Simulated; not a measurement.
Results of a calculation; reference values are marked as such.
Th+, configuration [Rn] 6d1 7s2. Level of theory: scalar-relativistic Kohn-Sham, LDA (Slater exchange, Perdew-Wang correlation), spin-polarised, spherical densities, finite nucleus; open shells are filled with parallel spins first (spin-orbit coupling, left out, can overturn this in heavy ions); Fermi nuclear charge, rms radius 5.7848 fm (a radial shooting solver on a logarithmic mesh with Libxc functionals).

Unscreened Slater integrals over Kohn-Sham orbitals (cm^-1). They are taken over the spin-up orbitals.

\begin{tabular}{lr}
integral & value \\ \hline
F0(6d,6d) & 69815 \\
F2(6d,6d) & 37079 \\
F4(6d,6d) & 24734 \\
F0(6d,7s) & 59337 \\
G2(6d,7s) & 22173 \\
F0(6d,6p) & 81641 \\
F2(6d,6p) & 38246 \\
G1(6d,6p) & 40580 \\
G3(6d,6p) & 25541 \\
F0(6d,6s) & 84962 \\
G2(6d,6s) & 19666 \\
F0(7s,7s) & 53692 \\
F0(7s,6p) & 64952 \\
G1(7s,6p) & 6831.5 \\
F0(7s,6s) & 66588 \\
G0(7s,6s) & 3034.2 \\
F0(6p,6p) & 105970 \\
F2(6p,6p) & 57967 \\
F0(6p,6s) & 115280 \\
G1(6p,6s) & 72309 \\
F0(6s,6s) & 128880 \\
\end{tabular}

Derived for the open shells (J is the average intra-shell exchange parameter used in DFT+U). 6d: Racah B = F2/49 - 5 F4/441 = 476.3 cm^-1, C = 35 F4/441 = 1963 cm^-1, C/B = 4.12, F4/F2 = 0.667, J = (F2 + F4)/14 = 4415 cm^-1.

Timing: the calculation behind this took 2 s (wall time) on one thread (processor not recorded).
